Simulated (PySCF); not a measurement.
# Predicted spectroscopic data

- GIAO PBE0/pcSseg-1 shieldings
- GFN2-xTB geometry
- run in PySCF
- no solvent model, non-relativistic, one computed conformer, equivalent nuclei averaged

References, each an isolated molecule treated in the same way: ¹H (σ = 31.72 ppm), ¹³C (σ = 186.93 ppm) against TMS. Splittings of carbon signals by F and P are missing where no couplings were computed. Where no couplings were computed, multiplicities follow the n + 1 count of equivalent neighbours, and m marks all less simple cases (inequivalent or close neighbours, rings, F or P nearby). Shifts are as computed. Against solution values, carbons near 30 ppm lie about +3 ppm off and those near 130 ppm about +5 ppm; carbons on Cl a further +6 ppm. Of 1211 compounds with measured shifts, 218 miss one by over three times the rms of a fit or turn the order of signals round; such compounds aren't used in these exercises. Carbons bonded to Cl come out too deshielded.

Compound 1 (C₅H₅N₃). ¹H NMR (600 MHz, computed): δ 9.91 (s, 1H), 8.41 (s, 1H), 8.13 (m, 1H), 6.93 (m, 1H), 6.21 (m, 1H). ¹³C{¹H} NMR (computed): δ 162.2, 161.3, 152.7, 136.7, 133.3. Structure: SMILES C=Cc1cncnn1.

Compound 2 (C₆H₄ClF). ¹H NMR (600 MHz, computed): δ 7.60 (m, 2H), 7.32 (m, 2H). ¹³C{¹H} NMR (computed): δ 171.2 (C), 140.2 (C), 136.5 (CH), 122.5 (CH). Structure: 1-chloro-4-fluorobenzene.

Timing: of two timed runs behind this (PBE0/pcSseg-1 NMR shielding; inputs of 12 to 13 atoms), the shorter took 26 s of wall time and the longer 32 s, on one thread of Intel Xeon Platinum 8375C (where recorded). Some hosts were shared, so the times are rough.
